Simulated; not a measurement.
Species: O4+. Configuration: [He] 2s1.75 2p0.25 (fractional occupations, a model configuration).

All-electron calculation, non-relativistic Kohn-Sham, TPSS, spin-polarised, spherical densities, point nucleus; open shells are filled with parallel spins first; meta-GGA in the generalised Kohn-Sham scheme. Program: a radial shooting solver on a logarithmic mesh with Libxc functionals.

Energy parts (hartree):
| part | energy |
|---|---|
| total | -68.26880 |
| kinetic | 68.17675 |
| electron-nucleus | -147.28767 |
| Hartree | 16.92747 |
| exchange-correlation | -6.08534 |

Orbitals (lengths in bohr, moments of r in powers of bohr; r(max) is where P^2 peaks):
orbital  occ.  eigenvalue (hartree)  r(max)
1s up       1             -22.90744  0.1293
1s down     1             -22.88180  0.1293
2s up       1              -3.81456  0.7833
2s down  0.75              -3.73014  0.7892
2p up    0.25              -3.28811  0.6713

The highest occupied level is 2p up at -89.474 eV. The spin density at the nucleus is 3.177 e/bohr^3 (1s -0.015, 2s 3.192), a Fermi contact field of 167 T. The electron density at the nucleus is 318.9 e/bohr^3.

Empty levels of this run are not shown, since the potential may be unsettled where no density lies.

Cost: the run behind this needed 0.12 s of wall time on one thread (processor not recorded).
